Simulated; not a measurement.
Valence configurations of Es II (all share [Rn]). Calculated with a radial shooting solver on a logarithmic mesh with Libxc functionals: Dirac Kohn-Sham, PBEsol, spin-unpolarised, spherical densities, finite nucleus; open shells fill j = l - 1/2 first; Fermi nuclear charge, rms radius 5.85 fm (estimated from 0.836 A^(1/3) + 0.57 fm). Energies are relative to 5f11 7s1; eigenvalues in eV.

valence           E (eV)  e(5f5/2)  e(5f7/2)  e(6d3/2)  e(7p1/2)  e(7s1/2)
5f11 7s1           0.000   -12.013   -10.233         -         -    -9.440
5f11 6d1           2.766   -10.838    -9.063    -5.999         -         -
5f11 7p1           3.536   -13.177   -11.393         -    -6.577         -
5f10 7s2           2.765   -17.686   -15.801         -         -   -10.942
5f10 7s1 7p1       6.777   -18.793   -16.905         -    -7.527   -11.570
5f10 6d1 7s1       4.824   -16.137   -14.258    -8.047         -   -10.240
5f11.5 7s0.5       0.046    -9.452    -7.724         -         -    -8.664
5f9 6d1 7s2       11.024   -22.062   -20.079   -10.308         -   -11.598
5f10.5 7s1 7p0.5   2.754   -15.345   -13.511         -    -6.768   -10.541
5f10 7p2          10.852   -19.860   -17.969         -    -8.033         -

NIST lists [Rn] 5f11 7s1 as the ground configuration; this level of theory agrees among the configurations tried. The energies are those of spherical spin-averaged densities, not of single terms.

Time and hardware: 10 timed runs behind this took 0.22 to 0.25 s of wall time each (median 0.23 s), on one thread (processor not recorded).
